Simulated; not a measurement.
All-electron atom: neutral berkelium in [Hg] 5f(up 4.5, down 4.5) 7s2 6p(up 3, down 3) (fractional occupations, a model configuration).

Calculated with a radial shooting solver on a logarithmic mesh with Libxc functionals: scalar-relativistic Kohn-Sham, LDA (Slater exchange, Perdew-Wang correlation), spin-polarised, spherical densities, finite nucleus; Fermi nuclear charge, rms radius 5.82 fm (estimated from 0.836 A^(1/3) + 0.57 fm).

Energy parts (eV):
part                       energy
total                  -871651.62
kinetic                1047877.46
electron-nucleus      -2228028.84
Hartree                 322226.80
exchange-correlation    -13727.05

Orbitals (lengths in bohr, moments of r in powers of bohr):
orbital,occ.,eigenvalue (eV),<1/r>
1s,2,-131962.7,135.1
2s,2,-25190.12,31.90
2p,6,-20536.27,25.85
3s,2,-6466.805,11.70
3p,6,-5190.648,10.02
3d,10,-4168.203,9.235
4s,2,-1696.284,5.127
4p,6,-1280.106,4.446
4d,10,-891.3754,4.015
4f,14,-490.5029,3.677
5s,2,-384.9307,2.359
5p,6,-252.3832,2.017
5d,10,-121.4516,1.687
5f,9,-3.7611,1.093
6s,2,-54.5396,0.9971
6p,6,-23.9510,0.7667
7s,2,-4.1288,0.3168

The highest occupied level is 5f at -3.761 eV. The electron density at the nucleus is 1.05e+07 e/bohr^3 (large components only). The density falls to 0.001 e/bohr^3 at r = 5.09 bohr. Summed over all electrons, <r^2> = 91.75 bohr^2, which gives a Langevin (diamagnetic) susceptibility term of -72.7 x 10^-6 cm^3/mol.

Run on one thread of a shared host, so times are rough (Intel(R) Xeon(R) Platinum 8488C): 0.37 s of CPU time, 0.37 s wall, 16 iterations on 2440 mesh points.
